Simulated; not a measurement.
Reactions of F$_{2}$H$_{2}$OSi, SMILES `O[SiH](F)F`.

Isolated molecules relaxed with PBE0-D4/def2-TZVP; ΔE leaves out vibrations. CCSD(T)/CBS is the MP2 limit (def2-TZVPP, def2-QZVPP) plus CCSD(T) − MP2 in def2-TZVPP, frozen cores. This one scheme is used for every species, atoms too. Open shells (•) are unrestricted, without spin–orbit coupling. Spin–orbit coupling would lower the free atoms: a little for Cl. Each species was taken in one conformer, which may not be the lowest.

Question: Order these by ΔE at CCSD(T)/CBS, lowest first. (Estimate.)
A. `O[SiH](F)F` + `BN` → `BN[SiH](F)F` + H₂O
B. `O[SiH](F)F` + Cl• → `O[Si](F)F`• + HCl
C. `O[SiH](F)F` + `S[SiH2]Cl` → `O[SiH](F)S[SiH2]Cl` + H–F
D. `O[SiH](F)F` + `C[NH][AlH][F]` → `F[SiH](F)F` + `C[NH][AlH][OH]`
E. `O[SiH](F)F` + `F[C](F)F`• → `O[Si](F)F`• + `FC(F)F`
F. `O[SiH](F)F` + `CN[SiH2]O` → `CN([SiH2]O)[SiH](F)F` + H₂O

Answer: E (-0.38 eV), B (-0.08 eV), D (+0.18 eV), F (+0.35 eV), A (+0.57 eV), C (+0.91 eV).

Largest T1 diagnostic: 0.014, for `F[C](F)F`•.

Wall times of runs on species here: PBE0-D4/def2-TZVP vibrational analysis (14 runs), 0.8 s to 2.4 min each. They ran on 2 to 4 threads of Arm Neoverse V2 or Intel Xeon Platinum 8488C (where recorded). Some shared hosts; development build.
